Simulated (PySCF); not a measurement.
Compound: C3H5FN2Si.
Bonds: F1–C2, C2–C3 (aromatic), C3–N4 (aromatic), N4–C5 (aromatic), C5–N6 (aromatic), N6–Si7, C2–N6 (aromatic). Hydrogens: H8 on C3; H9 on C5; H10, H11, H12 on Si7.

Probes without a nucleus sit at each ring's centroid and 1 Å off its mean plane on both sides; NICS is minus the shielding there, NICSzz its component along the normal. Level: GIAO KT3/pcSseg-2 (PySCF, non-relativistic, gas phase) on the PBE0-D3(BJ)/def2-SVP geometry, one conformer.

Ring bond lengths (Å): C2–C3 1.365, C3–N4 1.373, N4–C5 1.302, C5–N6 1.383, N6–C2 1.372.

Q: What do the NICS probes read (ppm)?

A: 
```json
{"ring": "C2–C3–N4–C5–N6", "type": "5-membered ring with 2 N; formal bonds all aromatic", "NICS(0)": "-12.3", "NICS(1), two faces": "-8.8 / -8.8", "NICS(1)zz, two faces": "-25.4 / -25.4", "rms pucker (Å)": "0.00", "centre to ring atoms, mean (Å)": "1.16"}
```

Q: What do they say, and how far can they be read as aromaticity?

A: 
- C2–C3–N4–C5–N6: mean NICS(1)zz -25.4 ppm, shielded. For a flat ring without four-coordinate atoms the NICS criterion counts such a value as aromatic.

Q: And the bond-length index? HOMA takes Krygowski's 1993 parameters.

A: 
- C2–C3–N4–C5–N6: HOMA 0.85; the largest term is that of C5–N6, α(R − Ropt)² = 0.22. The geometric and the magnetic index point the same way.

Q: How shielded are the nuclei of the rings and their hydrogens (means over atoms taken as equivalent)?

A: 
```json
{"atoms": "C2", "environment": "aromatic C–F carbon", "σ isotropic (ppm)": "26.4", "principal values of the symmetric part, first atom (ppm)": "-25.3, 44.2, 60.3"}
{"atoms": "C3", "environment": "aromatic CH next to a ring nitrogen", "σ isotropic (ppm)": "76.0", "principal values of the symmetric part, first atom (ppm)": "32.0, 64.9, 131.1"}
{"atoms": "N4", "environment": "pyridine-type nitrogen", "σ isotropic (ppm)": "-31.5", "principal values of the symmetric part, first atom (ppm)": "-235.6, -82.3, 223.2"}
{"atoms": "C5", "environment": "aromatic CH next to a ring nitrogen", "σ isotropic (ppm)": "55.0", "principal values of the symmetric part, first atom (ppm)": "-19.9, 83.7, 101.1"}
{"atoms": "N6", "environment": "pyrrole-type nitrogen", "σ isotropic (ppm)": "95.5", "principal values of the symmetric part, first atom (ppm)": "17.6, 95.8, 173.2"}
{"atoms": "H8", "environment": "aromatic hydrogen", "σ isotropic (ppm)": "24.77", "principal values of the symmetric part, first atom (ppm)": "22.4, 25.0, 26.9"}
{"atoms": "H9", "environment": "aromatic hydrogen", "σ isotropic (ppm)": "24.54", "principal values of the symmetric part, first atom (ppm)": "20.7, 25.7, 27.2"}
```

Q: How do the values depend on the level or the medium?

A: 
```
                  level  NICS(0), C2–C3–N4–C5–N6  mean NICS(1)zz, C2–C3–N4–C5–N6
      KT3/pcSseg-2, gas                    -12.3                           -25.4
     PBE0/pcSseg-1, gas                    -12.7                           -26.1
PBE0/6-311+G(2d,p), gas                    -12.2                           -26.0
       PBE0/6-31G*, gas                    -13.1                           -26.1
     PBE0/IGLO-III, gas                    -12.2                           -26.0
  PBE0/aug-cc-pVDZ, gas                    -11.8                           -26.0
      PBE0/cc-pVDZ, gas                    -12.4                           -26.1
      PBE0/cc-pVTZ, gas                    -12.2                           -26.3
```

The geometry is the same throughout.

Time and hardware: 8 timed runs behind this (inputs of 12 atoms) took 11 to 65 s of wall time each (median 26 s), on one thread of Arm Neoverse V1 or Arm Neoverse V2. Of these: PBE0/6-31G* NMR shielding, 11 s; PBE0/cc-pVDZ NMR shielding, 13 s; PBE0/aug-cc-pVDZ NMR shielding, 26 s; PBE0/6-311+G(2d,p) NMR shielding, 27 s; PBE0/IGLO-III NMR shielding, 41 s; KT3/pcSseg-2 NMR shielding, 65 s. The times give a sense of scale, and aren't a controlled comparison. The hosts were shared, so the times are rough.
